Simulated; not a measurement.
Valence configurations of At IV. Calculated with a radial shooting solver on a logarithmic mesh with Libxc functionals: scalar-relativistic Kohn-Sham, SCAN, spin-polarised, spherical densities, finite nucleus; open shells are filled with parallel spins first (spin-orbit coupling, left out, can overturn this in heavy ions); meta-GGA in the generalised Kohn-Sham scheme; Fermi nuclear charge, rms radius 5.5391 fm. Energies are relative to [Hg] 6p2; eigenvalues in eV for spin up.

| valence | E (eV) | moment (Bohr magnetons) | e(4f) | e(5d) | e(6p) | e(6s) |
|---|---|---|---|---|---|---|
| [Hg] 6p2 | 0.000 | 2 | -226.89 | -70.482 | -33.557 | -48.638 |
| [Xe] 4f14 5d10 6s1 6p3 | 11.621 | 4 | -228.39 | -71.980 | -35.056 | -50.479 |
| [Xe] 4f14 5d8 6s2 6p4 | 81.172 | 4 | -241.79 | -81.876 | -37.214 | -54.031 |
| [Xe] 4f13 5d10 6s2 6p3 | 202.61 | 4 | -250.26 | -78.244 | -36.084 | -52.243 |
| [Xe] 4f13 5d10 6s1 6p4 | 219.05 | 4 | -252.03 | -79.878 | -36.875 | -53.361 |
| [Xe] 4f13 5d9 6s1 6p5 | 265.88 | 4 | -259.68 | -85.645 | -38.246 | -55.596 |
| [Xe] 4f13 5d9 6p6 | 284.68 | 2 | -261.38 | -87.167 | -38.001 | - |
| [Xe] 4f12 5d10 6s2 6p4 | 427.72 | 4 | -274.39 | -86.248 | -37.772 | -54.988 |

NIST lists [Hg] 6p2 as the ground configuration; this level of theory agrees among the configurations tried. The energies are those of spherical high-spin densities, not of single terms.

Timing: 8 timed runs behind this needed 0.39 to 0.51 s of wall time each (median 0.46 s), on one thread (processor not recorded).
